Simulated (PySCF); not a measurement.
# Relativistic effects on the NMR shieldings of `CC(=O)CCBr`, C₄H₇BrO

Molfile (atoms numbered from 1):
```
C4H7BrO
     RDKit          3D

 13 12  0  0  0  0  0  0  0  0999 V2000
   -1.9765   -0.2876    0.0967 C   0  0  0  0  0  0  0  0  0  0  0  0
   -0.6699   -0.4421   -0.6376 C   0  0  0  0  0  0  0  0  0  0  0  0
   -0.5398   -1.1955   -1.5727 O   0  0  0  0  0  0  0  0  0  0  0  0
    0.4881    0.4002   -0.1363 C   0  0  0  0  0  0  0  0  0  0  0  0
    1.7751    0.0792   -0.8575 C   0  0  0  0  0  0  0  0  0  0  0  0
    3.2321    1.2037   -0.2369 Br  0  0  0  0  0  0  0  0  0  0  0  0
   -2.7652   -0.8379   -0.4309 H   0  0  0  0  0  0  0  0  0  0  0  0
   -1.8754   -0.6875    1.1187 H   0  0  0  0  0  0  0  0  0  0  0  0
   -2.2532    0.7735    0.1939 H   0  0  0  0  0  0  0  0  0  0  0  0
    0.2221    1.4639   -0.2666 H   0  0  0  0  0  0  0  0  0  0  0  0
    0.5950    0.2593    0.9528 H   0  0  0  0  0  0  0  0  0  0  0  0
    2.0855   -0.9597   -0.6929 H   0  0  0  0  0  0  0  0  0  0  0  0
    1.6843    0.2417   -1.9377 H   0  0  0  0  0  0  0  0  0  0  0  0
  1  2  1  0
  2  3  2  0
  2  4  1  0
  4  5  1  0
  5  6  1  0
  1  7  1  0
  1  8  1  0
  1  9  1  0
  4 10  1  0
  4 11  1  0
  5 12  1  0
  5 13  1  0
M  END
```

Level of theory for the GIAO shieldings: PBE0/pcJ-1 (dyall-v2z on Br), gas phase, Gaussian nuclear model, structure from PBE0-D3(BJ)/def2-SVP (PySCF 2.14 with density-fitted X2C routines).

Equivalent atoms are averaged.

Isotropic shieldings, Schrödinger Hamiltonian:
| atoms | σ (ppm) |
| --- | --- |
| Br6 | 2382 |
| O3 | -346.0 |
| C1 | 154.0 |
| C2 | -27.1 |
| C4 | 135.0 |
| C5 | 147.7 |
| H7/H8/H9 | 29.29 |
| H10/H11 | 28.81 |
| H12/H13 | 28.09 |

Question: Give the shieldings of the two-component calculation and the changes.

Answer: 
| atoms | place against the nearest atom past Zn | scalar change | spin change | σ, full (ppm) |
| --- | --- | --- | --- | --- |
| Br6 | itself | +3 | +313 | 2698 |
| O3 | 4 bonds away | -1.0 | +4.2 | -342.8 |
| C1 | 4 bonds away | 0.0 | +1.0 | 155.0 |
| C2 | 3 bonds away | -0.1 | +1.3 | -26.0 |
| C4 | 2 bonds away | -0.1 | +0.9 | 135.9 |
| C5 | bonded | -1.6 | +13.3 | 159.4 |
| H7/H8/H9 | 5 bonds away | 0.00 | +0.04 | 29.32 |
| H10/H11 | 3 bonds away | -0.01 | -0.01 | 28.79 |
| H12/H13 | 2 bonds away | -0.03 | +0.05 | 28.10 |

Scalar change: spin-free X2C less non-relativistic. Spin change: spin–orbit X2C less spin-free X2C; at a heavy nucleus it also holds the spin-dependent field terms, which shield all compounds of the element alike (a few ppm at F already). Among H and C the largest spin change is at C5 (bonded): shielded by 13.3 ppm, so its chemical shift falls against a spin-free estimate.

Question: How much does spin–orbit coupling lower the total energy, and what happens to the HOMO–LUMO gap?

Answer: With screened-nuclear spin–orbit coupling the energy falls by 2.1 eV, nearly all of it in the cores of the heavy atoms; the gap goes from 6.78 to 6.76 eV.

Cost: 3 timed runs behind this (PBE0/pcJ-1 Br:dyall-v2z NMR shielding; inputs of 13 atoms) needed 57 s to 2.7 min of wall time each, on one thread of Intel Xeon Platinum 8488C. The hosts were shared with other jobs, which can slow a run.
